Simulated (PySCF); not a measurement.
Positional isomers: naphthalene chloro+silyl. Gas-phase values, no solvent. Strings in code marks are SMILES.

The S1–T1 gap (TDA) from two functionals at the same geometries (PBE0-D4/def2-SVP), both in PySCF: PBE-D3(BJ)/def2-TZVP and B3LYP-D3(BJ)/def2-TZVP. B3LYP has the VWN-RPA correlation part, as in Gaussian. Excitations are Tamm–Dancoff values on a coarser integration grid. The basis has no diffuse functions, so Rydberg states are missing or too high.

```tsv
species	B3LYP-D3(BJ)/def2-TZVP (eV)
`c1c2ccccc2c([SiH3])c(Cl)c1`	1.34
`[SiH3]c1cc(Cl)c2ccccc2c1`	1.37
`[SiH3]c1cc(Cl)cc2ccccc12`	1.32
`c1(ccc2c(c1)cccc2Cl)[SiH3]`	1.35
`[SiH3]c1ccc2cc(Cl)ccc2c1`	1.28
`Clc1ccc2ccc(cc2c1)[SiH3]`	1.23
`[SiH3]c1ccc2cccc(Cl)c2c1`	1.37
`[SiH3]c1ccc2ccccc2c1Cl`	1.38
`[SiH3]c1cccc2c(Cl)cccc12`	1.38
`[SiH3]c1cccc2cc(Cl)ccc12`	1.30
```

### Question
What does PBE-D3(BJ)/def2-TZVP give for each?

### Answer

- `c1c2ccccc2c([SiH3])c(Cl)c1`: 1.12
- `[SiH3]c1cc(Cl)c2ccccc2c1`: 1.16
- `[SiH3]c1cc(Cl)cc2ccccc12`: 1.09
- `c1(ccc2c(c1)cccc2Cl)[SiH3]`: 1.15
- `[SiH3]c1ccc2cc(Cl)ccc2c1`: 1.06
- `Clc1ccc2ccc(cc2c1)[SiH3]`: 1.01
- `[SiH3]c1ccc2cccc(Cl)c2c1`: 1.15
- `[SiH3]c1ccc2ccccc2c1Cl`: 1.17
- `[SiH3]c1cccc2c(Cl)cccc12`: 1.10
- `[SiH3]c1cccc2cc(Cl)ccc12`: 1.06
Over these rows, drawn at random from the members with no instability flagged (it was tested for open shells, ions and some series alone), PBE minus B3LYP-D3(BJ): mean -0.22 eV, from -0.27 eV to -0.20 eV.
